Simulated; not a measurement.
All-electron atom: Mg III in [He] 2s2 2p4 3p2 (not the ground configuration).

All-electron calculation, scalar-relativistic Kohn-Sham, PBEsol, spin-polarised, spherical densities, finite nucleus; open shells are filled with parallel spins first; Fermi nuclear charge, rms radius 3.057 fm. Program: a radial shooting solver on a logarithmic mesh with Libxc functionals.

Energy parts (hartree):
total: -194.27836
kinetic: 194.55643
electron-nucleus: -449.31210
Hartree: 74.73488
exchange-correlation: -14.25757

Orbitals (lengths in bohr, moments of r in powers of bohr; r(90%) holds 90 % of the orbital's charge):
orbital  occ.  eigenvalue (hartree)  r(90%)
1s up       1             -48.79417   0.234
1s down     1             -48.67534   0.233
2s up       1              -4.98543    1.02
2s down     1              -4.75369    1.03
2p up       3              -3.82582    1.01
2p down     1              -3.56817    1.04
3s up       0              -1.04024    3.07
3p up       2              -0.79771    3.42
3d up       0              -0.47937    4.18

The highest occupied level is 3p up at -21.707 eV. The configuration is held as typed, so some empty levels lie below it. The spin density at the nucleus is -0.457 e/bohr^3 (1s -1.801, 2s 1.344). The electron density at the nucleus is 1165 e/bohr^3 (large components only).

The calculation behind this needed 0.09 s of wall time on one thread (processor not recorded).
